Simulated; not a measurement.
Reaction (redistribution): `CB([SiH3])Cl` + `C[SiH](F)[SiH2]Cl` → `F[SiH]([SiH3])[SiH2]Cl` + `CB(C)Cl`

Computed with an electronic-structure code on PBE0-D4/def2-TZVP structures; ΔE is electronic, products minus reactants. CCSD(T)/CBS is the MP2 limit (def2-TZVPP, def2-QZVPP) plus CCSD(T) − MP2 in def2-TZVPP, frozen cores. Functionals use def2-TZVPP. Each species was taken in one conformer, which may not be the lowest.

```tsv
level	ΔE (kJ/mol)
PBE	-24.4
MP2/def2-TZVPP	-18.8
MP2/def2-QZVPP	-18.9
HF/CBS(def2)	-20.3
```

Question: What does CCSD(T)/CBS give? (Best estimate.)

Answer: Computed: -20.0 kJ/mol. The listed levels differ from it by -4.4, 1.2, 1.1, -0.3 kJ/mol.

Largest T1 diagnostic among the species: 0.012.

CCSD(T)/CBS has its own doubt, a few kJ/mol and more with outer-core shells, so smaller differences from it don't rank the levels.

Wall-clock times of runs on species here: PBE0-D4/def2-TZVP vibrational analysis (3 runs), 86 s to 7.9 min each. They ran on 2 to 4 threads of Arm Neoverse V1 or Intel Xeon at 2.8 GHz (where recorded). Some shared hosts; development build.
